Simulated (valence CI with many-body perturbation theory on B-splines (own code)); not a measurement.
E1 transitions of Og LXXXVIII

Level of theory: configuration interaction combined with many-body perturbation theory (CI+MBPT): three valence electrons over a frozen Dirac-Fock core [Ar] 3d10, a basis of 11 s, 11 p, 10 d, 8 f, 5 g, 2 h functions for each j, with the one-electron correlation potential Σ1, the two-electron term Σ2, the three-electron term Σ3, Breit, model QED; selected CI, second order for the rest, scaled by the run's own slope (own B-spline code, finite nucleus).

No measured spectrum was set against this ion. As an estimate, large intervals hold to a few tenths of a per cent, small ones and those within an open d or f shell to about a per cent. The list stops below the first excitations out of the core. The start configuration was taken from a lighter ion of the sequence.

Lines 201 to 250 of 512 in falling wavelength, among levels below 256.73 Ry, chosen from the strongest by gf and those to the six lowest levels. Wavelengths and rates use the calculated energies. Electric multipoles are in the length gauge, E1 and E2 with the static RPA response of the core. Weak lines are less certain than strong ones. Lines between different terms over intervals too small for the method are left out, as are lines whose strength nearly cancels. The highest levels of a list are the least certain.

Levels are named by their leading jj configuration (3d3/2^4 stands for four electrons in 3d with j = 3/2), which in mixed levels can hold well under half, so a name can repeat and another be missing. Letters in brackets count levels of one name in rising energy.

```tsv
λ vac (nm)	Upper	Lower	A (s⁻¹)	S (a.u.) with core polarisation	S without
2.264	(4p1/2^2 4d5/2) J=5/2	(4p1/2^2 4p3/2) J=3/2	2.67e+12	9.16e-02	9.50e-02
2.260	(4s 4p3/2 4d5/2) J=5/2 [a]	(4s 4p3/2^2) J=5/2	2.25e+12	7.70e-02	7.98e-02
2.260	(4s^2 4f5/2) J=5/2	(4s^2 4d3/2) J=3/2	1.87e+12	6.40e-02	6.64e-02
2.256	(4s 4p3/2 4d5/2) J=1/2	(4s 4p3/2^2) J=1/2	3.28e+12	3.72e-02	3.86e-02
2.248	(4s 4p3/2 4d5/2) J=3/2 [b]	(4s 4p3/2^2) J=3/2	4.46e+11	1.00e-02	1.04e-02
2.244	(4s 4p1/2 4d5/2) J=7/2	(4s 4p1/2 4p3/2) J=5/2	2.73e+12	1.22e-01	1.26e-01
2.240	(4s^2 4d5/2) J=5/2	(4s^2 4p3/2) J=3/2	3.20e+12	1.06e-01	1.10e-01
2.233	(4s 4p1/2 4d5/2) J=5/2 [a]	(4s 4p1/2 4p3/2) J=3/2 [a]	2.98e+12	9.82e-02	1.02e-01
2.229	(4s 4p3/2 4d5/2) J=3/2 [b]	(4s 4p3/2^2) J=1/2	2.62e+12	5.72e-02	5.93e-02
2.226	(4s 4p3/2 4d5/2) J=5/2 [b]	(4s 4p3/2^2) J=3/2	5.17e+12	1.69e-01	1.75e-01
2.224	(4s 4p3/2 4d5/2) J=7/2 [a]	(4s 4p3/2^2) J=5/2	2.86e+12	1.24e-01	1.29e-01
2.212	(4p1/2^2 4f5/2) J=5/2	(4p1/2^2 4d3/2) J=3/2	2.12e+12	6.80e-02	7.05e-02
2.212	(4s 4p3/2 4d5/2) J=3/2 [a]	(4s 4p3/2^2) J=5/2	4.66e+11	9.96e-03	1.03e-02
2.208	(4s 4p1/2 4f5/2) J=7/2	(4s 4p1/2 4d3/2) J=5/2	1.97e+12	8.38e-02	8.69e-02
2.202	(4s 4p1/2 4d5/2) J=5/2 [b]	(4s 4p1/2 4p3/2) J=5/2	5.31e+11	1.68e-02	1.74e-02
2.200	(4s 4p1/2 4f5/2) J=5/2 [a]	(4s 4p1/2 4d3/2) J=3/2 [a]	2.04e+12	6.44e-02	6.68e-02
2.192	(4s 4p1/2 4d5/2) J=3/2	(4s 4p1/2 4p3/2) J=5/2	5.69e+10	1.18e-03	1.23e-03
2.172	(4s 4p1/2 4f5/2) J=5/2 [b]	(4s 4p1/2 4d3/2) J=5/2	3.80e+11	1.15e-02	1.20e-02
2.170	(4s 4p3/2 4d5/2) J=7/2 [b]	(4s 4p3/2^2) J=5/2	2.41e+12	9.73e-02	1.01e-01
2.169	(4s 4p1/2 4f5/2) J=3/2	(4s 4p1/2 4d3/2) J=5/2	3.92e+10	7.91e-04	8.22e-04
2.146	(4s 4p3/2^2) J=5/2	(4s^2 4f7/2) J=7/2	3.24e+08	9.50e-06	9.96e-06
2.136	(4s 4p1/2 4d5/2) J=5/2 [b]	(4s 4p1/2 4p3/2) J=3/2 [a]	1.62e+10	4.66e-04	4.84e-04
2.126	(4s 4p1/2 4d5/2) J=3/2	(4s 4p1/2 4p3/2) J=3/2 [a]	2.18e+11	4.14e-03	4.30e-03
2.110	(4s 4p3/2 4d5/2) J=3/2 [b]	(4s 4p3/2^2) J=5/2	1.10e+11	2.05e-03	2.13e-03
2.106	(4s 4p1/2 4f5/2) J=5/2 [b]	(4s 4p1/2 4d3/2) J=3/2 [a]	5.22e+10	1.45e-03	1.50e-03
2.104	(4s 4p1/2 4f5/2) J=3/2	(4s 4p1/2 4d3/2) J=3/2 [a]	2.11e+11	3.89e-03	4.04e-03
2.091	(4s 4p3/2 4d5/2) J=5/2 [b]	(4s 4p3/2^2) J=5/2	1.60e+11	4.32e-03	4.50e-03
2.069	(4p1/2 4p3/2^2) J=3/2	(4s 4p1/2 4f7/2) J=5/2	3.36e+08	5.89e-06	6.17e-06
2.050	(4p1/2 4p3/2^2) J=5/2	(4s 4p1/2 4f7/2) J=7/2 [b]	2.98e+08	7.59e-06	7.95e-06
2.010	(4s 4p1/2 4f7/2) J=5/2	(4s 4p1/2 4d3/2) J=3/2 [b]	4.48e+08	1.08e-05	1.11e-05
2.001	(4s 4p1/2 4f5/2) J=5/2 [a]	(4p1/2^2 4p3/2) J=3/2	2.21e+10	5.25e-04	5.45e-04
1.989	(4s 4p1/2 4f7/2) J=7/2 [a]	(4s 4p1/2 4d3/2) J=5/2	5.12e+08	1.59e-05	1.65e-05
1.983	(4p1/2 4p3/2^2) J=5/2	(4s 4p1/2 4f7/2) J=7/2 [a]	9.14e+07	2.11e-06	2.21e-06
1.926	(4s 4p1/2 4f7/2) J=7/2 [b]	(4s 4p1/2 4d3/2) J=5/2	2.91e+08	8.21e-06	8.53e-06
1.923	(4s 4p1/2 4f5/2) J=5/2 [b]	(4p1/2^2 4p3/2) J=3/2	4.21e+10	8.87e-04	9.22e-04
1.921	(4s 4p1/2 4f5/2) J=3/2	(4p1/2^2 4p3/2) J=3/2	5.56e+09	7.78e-05	8.09e-05
1.917	(4s 4p1/2 4f7/2) J=5/2	(4s 4p1/2 4d3/2) J=5/2	1.48e+08	3.08e-06	3.20e-06
1.906	(4s^2 4f5/2) J=5/2	(4s 4p1/2 4p3/2) J=3/2 [b]	7.41e+10	1.52e-03	1.58e-03
1.904	(4s 4p3/2^2) J=5/2	(4s^2 4f5/2) J=5/2	2.42e+08	4.94e-06	5.17e-06
1.866	(4s 4p1/2 4f7/2) J=5/2	(4s 4p1/2 4d3/2) J=3/2 [a]	7.46e+07	1.43e-06	1.48e-06
1.848	(4s^2 4f5/2) J=5/2	(4s 4p1/2 4p3/2) J=5/2	3.71e+08	6.93e-06	7.17e-06
1.838	(4p1/2 4p3/2^2) J=3/2	(4s 4p1/2 4f5/2) J=3/2	1.60e+08	1.97e-06	2.06e-06
1.837	(4p1/2 4p3/2^2) J=3/2	(4s 4p1/2 4f5/2) J=5/2 [b]	1.40e+08	1.71e-06	1.81e-06
1.829	(4p1/2 4p3/2^2) J=5/2	(4s 4p1/2 4f5/2) J=5/2 [b]	7.94e+07	1.44e-06	1.49e-06
1.816	(4p1/2 4p3/2 4d3/2) J=7/2	(4p1/2^2 4f7/2) J=7/2	1.48e+08	3.51e-06	3.70e-06
1.804	(4p1/2 4p3/2^2) J=5/2	(4s 4p1/2 4f5/2) J=7/2	8.10e+07	1.41e-06	1.50e-06
1.803	(4s 4p3/2 4d3/2) J=5/2 [a]	(4s 4p1/2 4f7/2) J=7/2 [b]	4.74e+07	8.23e-07	8.58e-07
1.801	(4s^2 4f5/2) J=5/2	(4s 4p1/2 4p3/2) J=3/2 [a]	2.87e+09	4.96e-05	5.16e-05
1.783	(4s 4p3/2 4d3/2) J=7/2	(4s 4p1/2 4f7/2) J=7/2 [b]	4.44e+07	9.92e-07	1.05e-06
1.764	(4p1/2 4p3/2^2) J=5/2	(4s 4p1/2 4f5/2) J=5/2 [a]	2.71e+08	4.40e-06	4.61e-06
```

Time and hardware: the run behind this needed 52 s of wall time on one thread of Intel Xeon Platinum 8488C (Sapphire Rapids). The host was shared with other jobs.
